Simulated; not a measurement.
Values are calculated unless marked as measured or tabulated.
Exchange energies: the exact (Fock) value of the Kohn-Sham orbitals and density-functional approximations, as 100 (|E| - |E exact|)/|E exact|, negative where the magnitude is too small. Species: Pu29+ [Kr] 4d10 4f14 5s2 5p3; Mg [Ne] 3s2; Co4+ [Ar] 3d5; Ac2+ [Rn] 7s1. Level of theory: non-relativistic Kohn-Sham, r2SCAN, spin-polarised, spherical densities, point nucleus; meta-GGA in the generalised Kohn-Sham scheme (a radial shooting solver on a logarithmic mesh with Libxc functionals). Every spin shell is full or empty, so the densities are truly spherical. Functionals are evaluated on that one density, not self-consistently.

functional          Pu29+        Mg      Co4+      Ac2+
exact (hartree)  -416.623  -15.9752  -56.6583  -408.098
LDA                 -3.81     -8.56     -6.52     -3.68
PBE                 -0.39     -0.41     -0.52     -0.39
revPBE              -0.29     +0.09     -0.24     -0.31
RPBE                -0.26     +0.27     -0.14     -0.28
PW86                -0.45     +0.78     +0.16     -0.47
OPTX                +1.98     +0.06     +0.53     +1.95
EV93                -0.48     +1.89     +0.40     -0.59
revTPSS             -0.96     -0.19     -0.72     -0.94

Time and hardware: 4 timed runs behind this needed 0.24 to 0.56 s of wall time each, on one thread (processor not recorded).
